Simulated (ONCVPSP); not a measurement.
# Plane-wave convergence, ONCV potential for Ac

actinium (Ac), optimised norm-conserving Vanderbilt (ONCV), made with ONCVPSP 4.0.1 (revPBE, scalar-relativistic). Core [Xe] 4f14 5d10, reference 6s2 6p6 6d1 7s1.75 7p0.25. Waves: 6s+7s: rc 3.10 bohr, ncon 3, nbas 6, qcut 4.6 1/bohr, 2 projectors; 6p+7p: rc 3.55 bohr, ncon 4, nbas 8, qcut 4.8 1/bohr, 2 projectors; 6d: rc 3.10 bohr, ncon 4, nbas 7, qcut 2.9 1/bohr, 2 projectors, debl 0.5 Ha; f scattering state at 0.45 Ha: rc 2.85 bohr, ncon 4, nbas 9, qcut 4 1/bohr, 2 projectors, debl 2.7 Ha. Local part: polynomial inside 1.85 bohr (lpopt 5, dvloc0 4 Ha). Core correction: Teter function, fcfact 2, rcfact 1.05.

In the f channel the program set the typed energies aside and used -0.009, 2.691 Ha.

Task: For each optimised wave give the share of its norm inside rc, the residual kinetic energy above qcut (Ha) and the cutoffs (Ha) for errors of 10, 1, 0.1 and 0.01 mHa per electron.

Result:

```
         wave  norm inside rc  residual KE  10 mHa  1 mHa  0.1 mHa     0.01 mHa
           6s           0.991      5.8e-08     1.9    5.3      7.0          8.3
           7s           0.189      1.0e-07     1.8    5.4      7.3          8.5
           6p           0.977      2.3e-09     3.2    4.3      5.1          6.0
           7p           0.075      2.8e-09     2.1    3.2      4.1          6.5
           6d           0.466      3.0e-04     2.6    3.7      5.3         12.6
d projector 2           0.252      9.7e-04     3.1    4.1      6.2         12.6
f projector 1           0.794      1.8e-02    10.1   39.1     52.4  not reached
f projector 2           0.220      4.5e-01    46.8   54.4     70.6  not reached
```

The occupied waves need 5.4 Ha and 7.3 Ha for 1 and 0.1 mHa. The cutoffs count occupied waves only; projector 2 of the f channel, the hardest unoccupied one, needs 54 Ha at the loose tolerance.

Run time: the ONCVPSP run behind this took 5.8 s on one thread (processor not recorded).
